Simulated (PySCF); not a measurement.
Spectrum to structure. Computed with TDDFT CAM-B3LYP/def2-SVPD, vertical, gas phase, core orbitals frozen in the response in PySCF 2.14.0, density-fitted response routines. Geometries: GFN2-xTB, one conformer each.

```json
{"state": "S1", "E (eV)": "4.05", "f": "0.0058", "main configurations (H = HOMO, L = LUMO)": "H→L (74%), H-1→L (20%)"}
{"state": "S2", "E (eV)": "5.91", "f": "0.065", "main configurations (H = HOMO, L = LUMO)": "H-1→L (74%), H→L (19%)"}
{"state": "S3", "E (eV)": "6.36", "f": "0.027", "main configurations (H = HOMO, L = LUMO)": "H→L+1 (68%), H→L+3 (26%)"}
{"state": "S4", "E (eV)": "6.64", "f": "0.068", "main configurations (H = HOMO, L = LUMO)": "H→L+2 (62%), H→L+4 (16%)"}
{"state": "S5", "E (eV)": "6.99", "f": "0.091", "main configurations (H = HOMO, L = LUMO)": "H→L+3 (34%), H→L+4 (24%), H→L+1 (19%)"}
{"state": "S6", "E (eV)": "7.34", "f": "0.023", "main configurations (H = HOMO, L = LUMO)": "H-1→L+1 (62%), H-1→L+3 (15%), H→L+6 (10%)"}
{"state": "S7", "E (eV)": "7.61", "f": "0.0065", "main configurations (H = HOMO, L = LUMO)": "H-1→L+2 (18%), H-1→L+4 (15%), H→L+2 (14%)"}
{"state": "S8", "E (eV)": "7.75", "f": "0.086", "main configurations (H = HOMO, L = LUMO)": "H-1→L+2 (31%), H→L+4 (23%), H-2→L (8%)"}
```

Orbital energies (eV): HOMO-3 -11.00, HOMO-2 -10.89, HOMO-1 -9.12, HOMO -8.15, LUMO 0.30, LUMO+1 1.25, LUMO+2 1.43.

**Question.** Which candidate is it? All have the formula C5H11OP.
A. `CCP1(=O)CCC1`
B. `CC(C)P1(=O)CC1`
C. `C([C@H]1[P@@H](=O)CC1)C`
D. `CCCPC(C)=O`
E. `C=C[P@](C)(=O)CC`

**Answer.** D. Its S1, at 4.05 eV, is the lowest among the candidates; the nearest of the others has S1 at 6.28 eV. S1 is HOMO→LUMO (74%), HOMO-1→LUMO (20%). Löwdin shares by element: HOMO phosphorus 38%, oxygen 31%, carbon 18% or more; LUMO carbon 44% or more, oxygen 30%, phosphorus 13%. At the same level the other candidates give, for their lowest levels:
- `CC(C)P1(=O)CC1`: 6.51 eV (f 0.013); 7.12 eV (f 0.009); 7.27 eV (f 0.024); 7.34 eV (f 0.055); 7.42 eV (f 0.015); T1 6.11 eV; HOMO -8.37, LUMO 1.10 eV
- `C=C[P@](C)(=O)CC`: 6.28 eV (f 0.004); 6.56 eV (f 0.040); 7.34 eV (f 0.046); 7.48 eV (f 0.395); 7.53 eV (f 0.065); T1 4.42 eV; HOMO -8.95, LUMO 0.57 eV
- `CCP1(=O)CCC1`: 7.25 eV (f 0.027); 7.42 eV (f 0.032); 7.58 eV (f 0.003); 7.61 eV (f 0.009); 7.64 eV (f 0.008); T1 7.02 eV; HOMO -8.85, LUMO 1.10 eV
- `CC[C@@H]1CC[P@@H]1=O`: 7.10 eV (f 0.020); 7.13 eV (f 0.003); 7.46 eV (f 0.013); 7.49 eV (f 0.007); 7.66 eV (f 0.051); T1 6.68 eV; HOMO -9.06, LUMO 1.20 eV

The values belong to the conformer `[CH3:1][CH2:2][CH2:3][PH:4][C:5]([CH3:6])=[O:7]`: C1–C2–C3–P4 -179°, C2–C3–P4–C5 65°, C3–P4–C5–C6 -146°.
Triplets come from the Tamm–Dancoff approximation.

Timing: 5 timed runs behind this (TDDFT CAM-B3LYP/def2-SVPD; inputs of 18 atoms) needed 58 s to 2.3 min of wall time each (median 1.8 min), on one thread of Arm Neoverse V1 (where recorded). Some hosts were shared with other jobs.
